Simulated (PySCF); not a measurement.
A series of related molecules.

All values: CAM-B3LYP/def2-SVPD (PySCF) at GFN2-xTB geometries, gas phase, one conformer each. Core orbitals are frozen in the response; Δα² is half the sum of the squared differences of the principal polarisabilities.

Question: Rank by HOMO–LUMO gap, highest first.
A. `N#C/C([SiH3])=C(/C#N)[SiH2]F`
B. `N#C/C([SiH3])=C(/CF)[SiH2]F`
C. `N#C/C([SiH3])=C\[SiH2]F`
D. `C=N/C([SiH2]F)=C(\[SiH3])C#N`

Answer: C (8.59 eV), B (8.36 eV), A (7.68 eV), D (7.56 eV).

Question: Rank by HOMO energy, highest first.
A. `N#C/C([SiH3])=C\[SiH2]F`
B. `N#C/C([SiH3])=C(/C#N)[SiH2]F`
C. `N#C/C([SiH3])=C(/CF)[SiH2]F`
D. `N#C/C(=C(/N=C)[SiH2]F)[SiH3]`

Answer: D (-8.38 eV), C (-9.54 eV), A (-9.84 eV), B (-10.05 eV).

All values together:

```csv
SMILES,change,formula,μ (D),HOMO (eV),LUMO (eV),α (Å³),Δα (Å³),electrons,α per electron (Å³)
N#C/C([SiH3])=C\[SiH2]F,parent,C3H6FNSi2,2.82,-9.84,-1.25,13.52,5.46,68,0.199
N#C/C([SiH3])=C(/CF)[SiH2]F,H on C replaced by CH2F,C4H7F2NSi2,2.60,-9.54,-1.18,15.28,6.15,84,0.182
N#C/C([SiH3])=C(/C#N)[SiH2]F,H on C replaced by CN,C4H5FN2Si2,1.71,-10.05,-2.37,15.90,8.37,80,0.199
C=N/C([SiH2]F)=C(\[SiH3])C#N,H on C replaced by N=CH2,C4H7FN2Si2,4.43,-8.38,-0.83,16.90,8.13,82,0.206
```

Conformers: `[N:1]#[C:2]/[C:3]([SiH3:4])=[CH:5]\[SiH2:6][F:7]` with C3–C5–Si6–F7 180°; `[N:1]#[C:2]/[C:3]([SiH3:4])=[C:5](/[CH2:6][F:7])[SiH2:8][F:9]` with C3–C5–C6–F7 0°, C3–C5–Si8–F9 180°; `[N:1]#[C:2]/[C:3]([SiH3:4])=[C:5](/[C:6]#[N:7])[SiH2:8][F:9]` with C3–C5–Si8–F9 -124°; `[CH2:1]=[N:2]/[C:3]([SiH2:4][F:5])=[C:6](\[SiH3:7])[C:8]#[N:9]` with C1–N2–C3–Si4 90°, N2–C3–Si4–F5 -24°.

Q: Give the shifts from the parent, `N#C/C([SiH3])=C\[SiH2]F`.

A: 
```json
{"SMILES": "N#C/C([SiH3])=C(/CF)[SiH2]F", "change in μ (D)": "-0.22", "change in HOMO (eV)": "+0.30", "change in LUMO (eV)": "+0.07", "change in mean α (Å³)": "+1.76"}
{"SMILES": "N#C/C([SiH3])=C(/C#N)[SiH2]F", "change in μ (D)": "-1.11", "change in HOMO (eV)": "-0.21", "change in LUMO (eV)": "-1.12", "change in mean α (Å³)": "+2.38"}
{"SMILES": "C=N/C([SiH2]F)=C(\\[SiH3])C#N", "change in μ (D)": "+1.61", "change in HOMO (eV)": "+1.46", "change in LUMO (eV)": "+0.42", "change in mean α (Å³)": "+3.38"}
```

Time and hardware: 4 timed runs behind this (TDDFT CAM-B3LYP/def2-SVPD; inputs of 13 to 16 atoms) took 42 s to 2.5 min of wall time each, on one thread of Arm Neoverse N1 or Arm Neoverse V2. The hosts were shared, so the times are rough.
